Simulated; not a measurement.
Molecular dynamics of BClF2H2O

Input file:

```yaml
crystal:
  periodic: [false, false, false]
  atoms:
    - { symbol: B, position_ang: [0.053331, -0.314549, -0.078124] }
    - { symbol: Cl, position_ang: [-0.053429, 0.173158, 2.114721] }
    - { symbol: F, position_ang: [1.173399, 0.235092, -0.49297] }
    - { symbol: F, position_ang: [-1.111501, 0.015734, -0.615968] }
    - { symbol: O, position_ang: [0.163892, -1.72121, 0.345772] }
    - { symbol: H, position_ang: [-0.684635, -2.183851, 0.158013] }
    - { symbol: H, position_ang: [0.108443, -1.233975, 1.529255] }
basis:
  gaussian: { orbitals: "6-31G*" }
hamiltonian:
  xc: lda
md:
  timestep: 0.5
  n_steps: 200
  ensemble: nve
  temperature: 100.0
  initial_velocities: maxwell_boltzmann
  seed: 7036
```

Launched with:

```bash
$ dft run input.yaml --threads 1 --pin off --max-ram 2048MiB --backend cpu --events-out ev --progress --plain --runs-dir out
```

It starts at the highest image of a converged band, a first-order saddle point between two minima.

Output, in part (one step line in 7, the closing report, with atoms numbered from 0):

```
md step     0: t =     0.00 fs  T =   100.0 K  F+E_penalty+E_count = -20618.27642983 eV  E_kin = 0.064630 eV  conserved = -20618.21179983 eV  (25 SCF iters)
md step     7: t =     3.50 fs  T =    81.4 K  F+E_penalty+E_count = -20618.26435771 eV  E_kin = 0.052598 eV  conserved = -20618.21175968 eV  (30 SCF iters)
md step    14: t =     7.00 fs  T =    61.3 K  F+E_penalty+E_count = -20618.25136052 eV  E_kin = 0.039623 eV  conserved = -20618.21173702 eV  (29 SCF iters)
md step    21: t =    10.50 fs  T =    61.9 K  F+E_penalty+E_count = -20618.25177847 eV  E_kin = 0.040009 eV  conserved = -20618.21176934 eV  (30 SCF iters)
md step    28: t =    14.00 fs  T =    59.9 K  F+E_penalty+E_count = -20618.25043269 eV  E_kin = 0.038685 eV  conserved = -20618.21174764 eV  (29 SCF iters)
md step    35: t =    17.50 fs  T =    89.4 K  F+E_penalty+E_count = -20618.26945558 eV  E_kin = 0.057760 eV  conserved = -20618.21169543 eV  (29 SCF iters)
md step    42: t =    21.00 fs  T =   194.9 K  F+E_penalty+E_count = -20618.33771403 eV  E_kin = 0.125940 eV  conserved = -20618.21177440 eV  (28 SCF iters)
md step    49: t =    24.50 fs  T =   324.5 K  F+E_penalty+E_count = -20618.42141961 eV  E_kin = 0.209705 eV  conserved = -20618.21171480 eV  (28 SCF iters)
md step    56: t =    28.00 fs  T =   494.8 K  F+E_penalty+E_count = -20618.53165947 eV  E_kin = 0.319772 eV  conserved = -20618.21188791 eV  (28 SCF iters)
md step    63: t =    31.50 fs  T =   633.7 K  F+E_penalty+E_count = -20618.62149928 eV  E_kin = 0.409584 eV  conserved = -20618.21191578 eV  (28 SCF iters)
md step    70: t =    35.00 fs  T =   677.9 K  F+E_penalty+E_count = -20618.64993540 eV  E_kin = 0.438102 eV  conserved = -20618.21183359 eV  (28 SCF iters)
md step    77: t =    38.50 fs  T =   632.0 K  F+E_penalty+E_count = -20618.62043725 eV  E_kin = 0.408477 eV  conserved = -20618.21195976 eV  (28 SCF iters)
md step    84: t =    42.00 fs  T =   538.9 K  F+E_penalty+E_count = -20618.56024451 eV  E_kin = 0.348315 eV  conserved = -20618.21192969 eV  (28 SCF iters)
md step    91: t =    45.50 fs  T =   503.6 K  F+E_penalty+E_count = -20618.53727634 eV  E_kin = 0.325462 eV  conserved = -20618.21181461 eV  (28 SCF iters)
md step    98: t =    49.00 fs  T =   496.7 K  F+E_penalty+E_count = -20618.53274567 eV  E_kin = 0.320985 eV  conserved = -20618.21176044 eV  (28 SCF iters)
md step   105: t =    52.50 fs  T =   478.8 K  F+E_penalty+E_count = -20618.52116848 eV  E_kin = 0.309426 eV  conserved = -20618.21174266 eV  (28 SCF iters)
md step   112: t =    56.00 fs  T =   573.7 K  F+E_penalty+E_count = -20618.58273206 eV  E_kin = 0.370774 eV  conserved = -20618.21195805 eV  (26 SCF iters)
md step   119: t =    59.50 fs  T =   699.7 K  F+E_penalty+E_count = -20618.66433245 eV  E_kin = 0.452236 eV  conserved = -20618.21209611 eV  (28 SCF iters)
md step   126: t =    63.00 fs  T =   652.1 K  F+E_penalty+E_count = -20618.63335439 eV  E_kin = 0.421473 eV  conserved = -20618.21188180 eV  (28 SCF iters)
md step   133: t =    66.50 fs  T =   488.9 K  F+E_penalty+E_count = -20618.52777944 eV  E_kin = 0.315961 eV  conserved = -20618.21181891 eV  (28 SCF iters)
md step   140: t =    70.00 fs  T =   336.5 K  F+E_penalty+E_count = -20618.42929902 eV  E_kin = 0.217471 eV  conserved = -20618.21182776 eV  (29 SCF iters)
md step   147: t =    73.50 fs  T =   291.5 K  F+E_penalty+E_count = -20618.40025345 eV  E_kin = 0.188427 eV  conserved = -20618.21182606 eV  (29 SCF iters)
md step   154: t =    77.00 fs  T =   302.5 K  F+E_penalty+E_count = -20618.40736241 eV  E_kin = 0.195536 eV  conserved = -20618.21182672 eV  (29 SCF iters)
md step   161: t =    80.50 fs  T =   281.0 K  F+E_penalty+E_count = -20618.39347692 eV  E_kin = 0.181630 eV  conserved = -20618.21184711 eV  (28 SCF iters)
md step   168: t =    84.00 fs  T =   278.0 K  F+E_penalty+E_count = -20618.39152245 eV  E_kin = 0.179686 eV  conserved = -20618.21183694 eV  (28 SCF iters)
md step   175: t =    87.50 fs  T =   371.9 K  F+E_penalty+E_count = -20618.45226352 eV  E_kin = 0.240385 eV  conserved = -20618.21187859 eV  (28 SCF iters)
md step   182: t =    91.00 fs  T =   452.6 K  F+E_penalty+E_count = -20618.50447031 eV  E_kin = 0.292497 eV  conserved = -20618.21197360 eV  (29 SCF iters)
md step   189: t =    94.50 fs  T =   385.2 K  F+E_penalty+E_count = -20618.46087723 eV  E_kin = 0.248957 eV  conserved = -20618.21192069 eV  (27 SCF iters)
md step   196: t =    98.00 fs  T =   290.5 K  F+E_penalty+E_count = -20618.39952483 eV  E_kin = 0.187768 eV  conserved = -20618.21175644 eV  (28 SCF iters)
md step   200: t =   100.00 fs  T =   312.9 K  F+E_penalty+E_count = -20618.41397558 eV  E_kin = 0.202257 eV  conserved = -20618.21171872 eV  (28 SCF iters)
Total energy: -20618.41399568 eV, -757.7127386784 hartree
Atom 0 at     0.053154    -0.130415     0.332309 Å, force     0.466819    -1.167691    -3.232691 eV/Å
Atom 1 at    -0.058983     0.337641     1.970361 Å, force    -0.171790     0.283423     1.633825 eV/Å
Atom 2 at     1.200920     0.160936    -0.349261 Å, force    -1.068051     0.304641     0.542553 eV/Å
Atom 3 at    -1.123831    -0.138872    -0.426882 Å, force     0.510491     0.924427     0.400327 eV/Å
Atom 4 at     0.166951    -1.879709     0.083144 Å, force    -0.215816    -0.969556     0.958274 eV/Å
Atom 5 at    -0.581173    -1.875039    -0.573546 Å, force     0.211494     0.036519     0.176056 eV/Å
Atom 6 at    -0.132655    -2.474807     0.832227 Å, force     0.266852     0.588238    -0.478344 eV/Å
Dipole moment:    -0.300892    -0.815169     0.025380 e Å
```

The run went to its last step. The conserved energy stayed within 0.053 meV per atom of its start (net change 0.012 meV per atom), so the integration is sound. The kinetic energy rose, since the run started high on the potential surface and went downhill. A run of 0.1 ps of so small a system gives no equilibrium averages. The orbitals stay closed-shell, which can raise the energy where a bond breaks towards radicals; this wasn't checked here.

Between its relaxed ends the band would form Cl2–H7 and break B1–Cl2, O5–H7. These pairs go: Cl2–H7 1.53 → 3.03 Å, B1–Cl2 2.25 → 1.71 Å, O5–H7 1.28 → 1.00 Å. In the last frame they stand as before the step (other bonds may differ from the relaxed reactants and products). It ends as one piece, BClF2H2O. Pairs count as bonded within 1.25 times the sum of covalent radii (0.12 Å more for H–H).

Last frame:

```xyz
7
Properties=species:S:1:pos:R:3
B 0.053 -0.130 0.332
Cl -0.059 0.338 1.970
F 1.201 0.161 -0.349
F -1.124 -0.139 -0.427
O 0.167 -1.880 0.083
H -0.581 -1.875 -0.574
H -0.133 -2.475 0.832
```

The run took 4.8 min on 1 thread of Arm Neoverse V1, on a shared host, peak memory 0.13 GiB.
